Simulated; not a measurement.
C2H5FNSi, SMILES `C=C[Si](N)F` radical, 10 atoms. The species carries charge 0 and has multiplicity 2. All runs use 4 threads of a server CPU on a shared host. Correlated methods freeze the cores. Open-shell runs search over several starts.

Question: Give the basis size and wall time and peak host memory of each of these runs. UKS BHLYP-D4/def2-TZVPP energy; direct RPA on PBE orbitals/def2-TZVPP energy; UKS PBE0-D4/def2-SVP energy; UKS PBE0-D4/def2-TZVP relaxation (11 steps); UKS PBE0-D4/def2-QZVPP energy; UHF-MP2/def2-QZVPP energy; UKS PBE-QIDH (frozen core)/def2-TZVPP energy; UKS ωB97M-V/def2-QZVPP energy; UKS SPW92/def2-TZVPP energy; UKS PBE0-D4/def2-TZVP frequencies; UKS PBE0-D4/def2-TZVPP energy; UHF-CCSD(T)/def2-SVP energy. (Best estimate.)

Answer: the program gave: Other jobs shared the machine, so times are rough.

| level | job | functions | wall time | peak host memory (GiB) |
| --- | --- | --- | --- | --- |
| UKS SPW92/def2-TZVPP | energy | 236 | 1.8 s | 0.34 |
| UKS PBE0-D4/def2-SVP | energy | 99 | 2.7 s | 0.27 |
| UKS PBE0-D4/def2-TZVPP | energy | 236 | 4.3 s | 0.73 |
| UKS BHLYP-D4/def2-TZVPP | energy | 236 | 5.5 s | 0.76 |
| UKS PBE-QIDH (frozen core)/def2-TZVPP | energy | 236 | 10 s | 0.74 |
| direct RPA on PBE orbitals/def2-TZVPP | energy | 236 | 13 s | 0.74 |
| UHF-CCSD(T)/def2-SVP | energy | 99 | 14 s | 0.89 |
| UKS PBE0-D4/def2-QZVPP | energy | 448 | 21 s | 1.9 |
| UKS ωB97M-V/def2-QZVPP | energy | 448 | 30 s | 2.5 |
| UKS PBE0-D4/def2-TZVP | relaxation (11 steps) | 191 | 42 s | 0.57 |
| UHF-MP2/def2-QZVPP | energy | 448 | 52 s | 2.6 |
| UKS PBE0-D4/def2-TZVP | frequencies | 191 | 2.8 min | 0.57 |

Hardware used for the timed runs behind this: 4 threads of Arm Neoverse V2 (where recorded). Some machines were shared, and the program was a development build.
